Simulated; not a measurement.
Values are calculated unless marked as measured or tabulated.
All-electron atom: Mc I in [Rn] 5f14 6d10 7s2 7p3 (a chosen configuration; the ground configuration is not known). Code: a radial shooting solver on a logarithmic mesh with Libxc functionals. Model: scalar-relativistic Kohn-Sham, BLYP, spin-polarised, spherical densities, point nucleus; open shells are filled with parallel spins first (spin-orbit coupling, left out, can overturn this in heavy ions).

X-ray form factor f0, the Fourier transform of the density (f0(0) = 115):

sin(theta)/lambda (1/angstrom),f0 (electrons)
0.05,113.333
0.1,109.163
0.15,103.912
0.2,98.432
0.25,93.067
0.3,87.960
0.4,78.760
0.5,70.964
0.6,64.380
0.8,53.930
1,46.096
1.25,38.920
1.5,33.683
2,25.937

The run behind this took 0.55 s (wall time) on one thread (processor not recorded).
